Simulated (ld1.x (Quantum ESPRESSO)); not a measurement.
# Pseudopotential generation for Ta (Z = 73): PAW, PBE, scalar-relativistic.

```
Element                 : tantalum (Ta)
Generator               : ld1.x (Quantum ESPRESSO) 7.5
Type                    : PAW
Functional              : PBE
Relativity              : scalar-relativistic
Frozen core             : [Kr] 4d10 4f14
Valence charge          : 13
Reference configuration : 5s2 5p6 5d3 6s1.5 6p0.5
Partial waves           : 5s (bound): rcut 1.60, rcutus 1.85 bohr; 6s (bound): rcut 1.60, rcutus 1.85 bohr; 5p (bound): rcut 2.20, rcutus 2.55 bohr; 6p (bound): rcut 2.20, rcutus 2.55 bohr; 5d (bound): rcut 1.45, rcutus 1.70 bohr; 5d channel at 1.45 Ry: rcut 1.45, rcutus 1.70 bohr
Local potential         : all-electron potential smoothed inside 2.50 bohr (lloc = -1)
Core correction         : Bessel-smoothed model core, default radius (core density twice the valence density)
Augmentation charge     : BESSEL, radius 1.40 bohr
```

All-electron outer shells of the reference configuration (PBE, scalar-relativistic, ld1.x):

```tsv
shell	level (eV)	outermost node (bohr)	outermost maximum (bohr)
4d	-222.98	0.22	0.46
5s	-73.79	0.54	0.98
5p	-40.18	0.58	1.13
4f	-25.49	–	0.44
6s	-5.95	1.32	2.74
5d	-4.26	0.65	1.58
6p	-1.77	1.59	3.80
```

Task: Does the generator finish with these settings?

Result: Yes, a potential is produced and its reference levels are reproduced.

Task: Estimate the cutoffs (Ry, on a coarse ladder) from which the occupation-weighted sum of valence levels, in a spherical-Bessel basis at the reference potential, stays within 10 and 1 mRy of its value at 400 Ry.

Result: 30 Ry and 40 Ry.

Task: What does a ghost test show?

Result: No extra level below or beside the all-electron valence levels (s, p, d, f tested).

Task: Is the overlap operator S = 1 + Σ q|β⟩⟨β| positive definite (Bessel basis up to 400 Ry)?

Result: Yes: its lowest eigenvalue is 0.09 (p channel).

Its largest configuration-test error is +11 meV (5s2 5p6 5d2 6s2 6p1). Test run stopped at test 7 of 7 (negative rho), 1 before it not solved. Not counted: 5s2 5p6 5d3 6s0 6p1 (solver errors, printed error -1079 eV).

Cost: the calculation behind this needed 3.5 s on one thread (processor not recorded).
